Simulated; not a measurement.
Results of a calculation; reference values are marked as such.
Ac+, 88 electrons, occupied as [Rn] 7s2. Code: a radial shooting solver on a logarithmic mesh with Libxc functionals. Model: Dirac Kohn-Sham, exchange-only PBE, spin-unpolarised, spherical densities, point nucleus.

X-ray form factor f0, the Fourier transform of the density (f0(0) = 88):

sin(theta)/lambda (1/angstrom)  f0 (electrons)
0.05                                    86.461
0.1                                     82.830
0.15                                    78.590
0.2                                     74.356
0.25                                    70.264
0.3                                     66.396
0.4                                     59.507
0.5                                     53.645
0.6                                     48.552
0.8                                     40.228
1                                       33.905
1.25                                    27.791
1.5                                     23.016
2                                       16.903

Time and hardware: the calculation behind this took 0.21 s of wall time on one thread (processor not recorded).
